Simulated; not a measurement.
Charge is removed step by step from the 7s down level of Fl, starting from [Rn] 5f14 6d10 7s(up 1, down 1) 7p2. Calculated with a radial shooting solver on a logarithmic mesh with Libxc functionals: scalar-relativistic Kohn-Sham, PBE, spin-polarised, spherical densities, finite nucleus; open shells are filled with parallel spins first (spin-orbit coupling, left out, can overturn this in heavy ions); Fermi nuclear charge, rms radius 6.1 fm (estimated from 0.836 A^(1/3) + 0.57 fm).

removed (e)  E - E(0) (eV)  eigenvalue (eV)  E minus straight line (eV)
0                    0.000          -14.981                       0.000
0.125                1.930          -15.919                      -0.435
0.25                 3.979          -16.883                      -0.751
0.375                6.149          -17.871                      -0.945
0.5                  8.445          -18.879                      -1.014
0.625               10.867          -19.905                      -0.956
0.75                13.418          -20.947                      -0.769
0.875               16.101          -22.005                      -0.451
1                   18.917          -23.076                       0.000

Removing the whole electron costs 18.917 eV by Delta-SCF, against 14.981 eV from minus the eigenvalue at the starting occupation. Slater's transition state (half an electron removed) gives 18.879 eV. Integrating minus the eigenvalue over the occupation (Janak's theorem) gives 18.928 eV. In this scalar-relativistic scheme the density is built from large components alone, so the theorem holds only approximately. The mean slope of the eigenvalue, de/dn, is 8.10 eV per electron.

Run times: 9 timed runs behind this took 0.36 to 0.38 s of wall time each (median 0.37 s), on one thread (processor not recorded).
